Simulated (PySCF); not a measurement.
Orbital gap (eV) of eight silicon and germanium compounds: PBE beside CAM-B3LYP, computed with PySCF for isolated molecules in the bases named; differences from unrounded values. The eight are the first of their class met in an unordered collection, after screening for sound electronic states; none was chosen by its value. Each molecule has one DFT geometry for both levels.

```csv
molecule,basis,CAM-B3LYP,PBE,difference
"CH9ClOSi3, SMILES [Si@@H](Cl)(O[SiH2]C)[SiH3]",def2-TZVP,9.90,5.44,-4.45
"Ge(OH)2(SH)2 (GeH4O2S2), SMILES [OH][Ge]([OH])([SH])[SH]",def2-TZVP,9.38,4.80,-4.58
"C₃H₈OSi₂, SMILES [Si@H]1(CC=C[SiH2]1)O",def2-TZVP,9.10,4.59,-4.50
"CH6BClSi, SMILES CB([SiH3])Cl",def2-TZVP,8.58,3.87,-4.71
"C₂H₆F₂Si, SMILES FC[Si@H](C)F",def2-TZVP,11.48,6.66,-4.82
"C2H9FOSi2, SMILES C[C@H]([SiH3])[Si@H](O)F",def2-TZVP,11.10,6.73,-4.37
"C2H6F2Si, SMILES C[C@@H](F)[SiH2]F",def2-TZVP,10.89,6.12,-4.76
"C2H4F2Si, SMILES C=C(F)[SiH2]F",def2-TZVP,9.85,5.14,-4.71
```

PBE lies below CAM-B3LYP in 8 and above it in 0 of the eight; the mean signed difference is -4.61 and the largest -4.82 eV.
